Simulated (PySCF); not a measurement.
Computed IR spectrum (relative IR intensity) of a molecule C3H6O2Si. Geometry: PBE-D3(BJ)/def2-SVP. The values are those of a single conformer. Method: PBE-D3(BJ)/def2-SVP (PySCF 2.14.0). Frequencies are harmonic and unscaled.

Lines under 2 % of the strongest are left out, and lines within 2 cm⁻¹ are merged.

```json
[
 {"ν (cm⁻¹)": "274", "relative intensity": "13"},
 {"ν (cm⁻¹)": "313", "relative intensity": "30"},
 {"ν (cm⁻¹)": "470", "relative intensity": "18"},
 {"ν (cm⁻¹)": "546", "relative intensity": "13"},
 {"ν (cm⁻¹)": "664", "relative intensity": "12"},
 {"ν (cm⁻¹)": "691", "relative intensity": "11"},
 {"ν (cm⁻¹)": "777", "relative intensity": "13"},
 {"ν (cm⁻¹)": "815", "relative intensity": "20"},
 {"ν (cm⁻¹)": "826", "relative intensity": "5.3"},
 {"ν (cm⁻¹)": "845", "relative intensity": "5.9"},
 {"ν (cm⁻¹)": "872", "relative intensity": "100"},
 {"ν (cm⁻¹)": "885", "relative intensity": "21"},
 {"ν (cm⁻¹)": "916", "relative intensity": "8.2"},
 {"ν (cm⁻¹)": "920", "relative intensity": "20"},
 {"ν (cm⁻¹)": "935", "relative intensity": "8.5"},
 {"ν (cm⁻¹)": "1026", "relative intensity": "18"},
 {"ν (cm⁻¹)": "1090", "relative intensity": "2.0"},
 {"ν (cm⁻¹)": "1134", "relative intensity": "2.2"},
 {"ν (cm⁻¹)": "1182", "relative intensity": "9.1"},
 {"ν (cm⁻¹)": "1257", "relative intensity": "3.9"},
 {"ν (cm⁻¹)": "1568", "relative intensity": "3.2"},
 {"ν (cm⁻¹)": "2160", "relative intensity": "33"},
 {"ν (cm⁻¹)": "2194", "relative intensity": "42"},
 {"ν (cm⁻¹)": "3013", "relative intensity": "3.1"},
 {"ν (cm⁻¹)": "3753", "relative intensity": "25"}
]
```

Problem. Which molecule gave these data?
A) [SiH3]O[C@@H]1C=CO1
B) O[SiH2][C@@H]1C=CO1
C) O=CCC(=O)[SiH3]
D) C[C@@H]1[SiH2]OC1=O

Solution. B, O[SiH2][C@@H]1C=CO1
